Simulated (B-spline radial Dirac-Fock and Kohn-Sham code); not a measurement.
Md³⁺: non-radiative channels of the 4p1/2 vacancy

System: Md³⁺ in the configuration [Rn] 5f12, inside a Watson sphere of charge -3 and radius 2.4 Å (a model of the Madelung potential; inside it an electron's potential energy is raised by 18.0 eV).

These are calculated numbers from a radial B-spline solver; the model is one-electron (LDA, Dirac) transition rates at Dirac-Fock energies. Kinetic energies are configuration averages from the vacuum level; the two-hole energies are estimated from single-hole states.

```csv
transition,kinetic energy (eV),width (meV),share (%)
N2-N4N6,–,480,3.9
N2-N4N7,–,1780,14.5
N2-N3O3,66.18,327,2.7
N2-N5N6,–,1070,8.7
N2-N5N7,–,300,2.4
N2-N4O1,193.6,735,6.0
N2-N3O4,194.2,212,1.7
N2-N3O5,210.2,293,2.4
N2-N4O2,280.5,617,5.0
N2-N5O2,350.2,505,4.1
N2-N3O7,356.5,130,1.1
N2-N4O3,384.4,631,5.1
N2-N4O4,513.7,325,2.6
N2-N4O5,528.8,435,3.5
N2-N6N7,–,204,1.7
N2-N4P1,615.8,143,1.2
N2-N4O6,672.9,123,1.0
N2-N4O7,675.3,230,1.9
N2-N6O1,–,122,1.0
N2-N6O2,–,433,3.5
N2-N7O2,–,651,5.3
N2-N6O4,–,141,1.1
N2-N6O5,–,145,1.2
N2-N7O4,–,315,2.6
```

A dash stands for an energy that rests on an unreliable hole state.

Coster-Kronig rates are the weakest part of this model and often come out 1.5 to 2.5 times too large. Super-Coster-Kronig decay this fast strains the one-particle picture, and such widths tend to come out too large. The listed channels hold 84 % of the non-radiative rate. Summed by principal shells, of 12.3 eV in all: NNO 57.1 %, NNN 31.6 %, NNP 5.8 %, NOO 4.7 %, NOP 0.7 %.
